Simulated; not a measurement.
Values are calculated unless marked as measured or tabulated.
Am3+, configuration [Rn] 5f6 (the NIST ground configuration). Code: a radial shooting solver on a logarithmic mesh with Libxc functionals. Model: scalar-relativistic Kohn-Sham, PBEsol, spin-polarised, spherical densities, point nucleus; open shells are filled with parallel spins first (spin-orbit coupling, left out, can overturn this in heavy ions).

Unscreened Slater integrals over Kohn-Sham orbitals (hartree). They are taken over the spin-up orbitals.

| integral | value |
|---|---|
| F0(5f,5f) | 0.73896 |
| F2(5f,5f) | 0.36694 |
| F4(5f,5f) | 0.23895 |
| F6(5f,5f) | 0.17513 |
| F0(5f,6p) | 0.60251 |
| F2(5f,6p) | 0.27260 |
| G2(5f,6p) | 0.18421 |
| G4(5f,6p) | 0.13580 |
| F0(5f,6s) | 0.68813 |
| G3(5f,6s) | 0.22230 |
| F0(5f,5d) | 0.86716 |
| F2(5f,5d) | 0.40925 |
| F4(5f,5d) | 0.26289 |
| G1(5f,5d) | 0.48409 |
| G3(5f,5d) | 0.29891 |
| G5(5f,5d) | 0.21323 |
| F0(6p,6p) | 0.53907 |
| F2(6p,6p) | 0.29592 |
| F0(6p,6s) | 0.58738 |
| G1(6p,6s) | 0.36518 |
| F0(6p,5d) | 0.65653 |
| F2(6p,5d) | 0.21966 |
| G1(6p,5d) | 0.064080 |
| G3(6p,5d) | 0.061470 |
| F0(6s,6s) | 0.65908 |
| F0(6s,5d) | 0.77483 |
| G2(6s,5d) | 0.13482 |
| F0(5d,5d) | 1.0906 |
| F2(5d,5d) | 0.57775 |
| F4(5d,5d) | 0.39390 |

Derived for the open shells (J is the average intra-shell exchange parameter used in DFT+U). 5f: F4/F2 = 0.651, F6/F2 = 0.477, J = (286 F2 + 195 F4 + 250 F6)/6435 = 0.03035 hartree.

Time and hardware: the run behind this took 0.34 s of wall time on one thread (processor not recorded).
